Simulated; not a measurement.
## Telling isomers of CH5AgGeO apart by their spectra

These gas-phase data were calculated for one isomer of CH5AgGeO at B3LYP-D3(BJ)/def2-SVP (harmonic, unscaled wavenumbers; equilibrium rotational constants with average atomic masses):

- rotational constants: 5.1, 1.177, 1.032 GHz
- all wavenumbers above 1500 cm⁻¹: 3848, 3141, 3134, 3032, 2090

Candidates:

(1) `[CH3][Ge@H]([OH])[Ag]`, a singlet
(2) `C[O][GeH2][Ag]`, a singlet

Question: Which candidate do the data belong to?

Answer: Candidate (1). The band at 3848 cm⁻¹ lies where the O–H stretch is expected; (2) has no mode between 3300 and 4000 cm⁻¹.

The same quantities for all candidates:

|  | rotational constants (GHz) | wavenumbers above 1500 cm⁻¹ | E above the lowest, B3LYP-D3(BJ)/def2-SVP (kcal/mol) |
| --- | --- | --- | --- |
| (1) | 5.1, 1.177, 1.032 | 3848, 3141, 3134, 3032, 2090 | 0.0 |
| (2) | 4.445, 1.211, 0.9845 | 3077, 2998, 2939, 2112, 2043 | 14.7 |

Each candidate is one conformer. Atoms past krypton carry core potentials. Programs: an electronic-structure code.

Cost: 4 timed runs behind this (inputs of 9 atoms) took 33 s to 3.6 min of wall time each, on 2 threads of Intel Xeon at 2.7 GHz. Launch command: `dft run input.yaml --threads 2 --pin off --max-ram 4350MiB --events-out events.jsonl --progress --plain --runs-dir runs`. The hosts were shared with other jobs. The program was a development build.
